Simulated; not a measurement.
Basis sets compared for Ag(pzH)I (C₃H₄AgIN₂). Total charge 0; singlet. Geometry PBE-D4/def2-SVP. The program on 4 threads of Intel Xeon 6975P-C on a shared host; times are rough, and most runs start from earlier orbitals.

| atom | x (Å) | y (Å) | z (Å) |
| --- | --- | --- | --- |
| Ag1 | 1.5327 | -2.1870 | -0.0095 |
| C2 | 0.6990 | 0.8775 | -0.3358 |
| C3 | -0.4181 | 1.7308 | -0.1984 |
| C4 | -1.4561 | 0.8990 | 0.2177 |
| I5 | 2.8686 | -4.3851 | 0.0317 |
| N6 | 0.3679 | -0.3891 | -0.0254 |
| N7 | -0.9383 | -0.3534 | 0.3061 |
| H8 | 1.7242 | 1.1132 | -0.6428 |
| H9 | -0.4642 | 2.8090 | -0.3779 |
| H10 | -2.5063 | 1.1021 | 0.4532 |
| H11 | -1.4094 | -1.2170 | 0.5812 |

In the def2 sets Ag, I take a core potential; there is no spin–orbit coupling. Another isomer (singlet) lies 0.19 eV lower at PBE0-D4/def2-TZVP; other spin states weren't run for this one.

Binding counts from free atoms (Ag doublet, C triplet, I doublet, N quartet, H doublet) in the same basis, without a counterpoise term.

| level | functions | energy (Eh) | HOMO (eV) | LUMO (eV) | binding per atom (eV) | wall time |
| --- | --- | --- | --- | --- | --- | --- |
| PBE-D4/def2-SVP | 147 | -670.5309 | -4.87 | -2.05 | 4.32 | 1 s |
| PBE0-D4/def2-SVP | 147 | -670.5474 | -5.88 | -1.15 | 4.18 | 1.6 s |

Problem. Estimate the rows for PBE-D4/def2-TZVP (with forces), PBE0-D4/def2-TZVP.

Solution. 
| level | functions | energy (Eh) | HOMO (eV) | LUMO (eV) | binding per atom (eV) | wall time |
| --- | --- | --- | --- | --- | --- | --- |
| PBE-D4/def2-TZVP (with forces) | 269 | -670.8215 | -5.00 | -2.15 | 4.26 | 2.4 s |
| PBE0-D4/def2-TZVP | 269 | -670.8337 | -5.99 | -1.23 | 4.12 | 3.2 s |
